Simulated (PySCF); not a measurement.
Here is a job for PySCF.
```python
from pyscf import gto, scf, mcscf
import numpy

mol = gto.Mole()
mol.atom = '''
    Si   -0.000000   -0.000000   -1.052777
    Cl    0.000000    0.000000    0.866993
'''
mol.basis = '6-31g'
mol.charge = 1
mol.spin = 0
mol.verbose = 4
mol.build()

mf = scf.RHF(mol)
mf.kernel()
mc = mcscf.CASSCF(mf, 6, 4)
mc.fix_spin_(ss=0.0)
mc = mc.newton()
mc.kernel()
occ = numpy.linalg.eigvalsh(mc.fcisolver.make_rdm1(mc.ci, mc.ncas, mc.nelecas))[::-1]
ss = mc.fcisolver.spin_square(mc.ci, mc.ncas, mc.nelecas)[0]
print('natural occupations', occ.round(4), ' <S^2>', round(ss, 4))
```

Question: What does this run give for the SCF-reference Mulliken (on the basis functions themselves) charges in atom order, SCF-reference HOMO energy, number of basis functions, nuclear repulsion energy, natural occupations of the active orbitals?

Answer: 
```yaml
SCF-reference Mulliken (on the basis functions themselves) charges in atom order: Si1 1.11, Cl2 -0.11
SCF-reference HOMO energy: -18.87 eV
number_of_basis_functions: 26
nuclear_repulsion_energy: 65.6038 Eh
natural_occupations_of_the_active_orbitals: 1.99, 1.92, 0.04, 0.04, 0.01, 0.00
```
The active space starts with the HOMO and only one of the two degenerate π orbitals below it, and the converged CASSCF solution breaks the molecule's axial symmetry. The occupations belong to that solution.
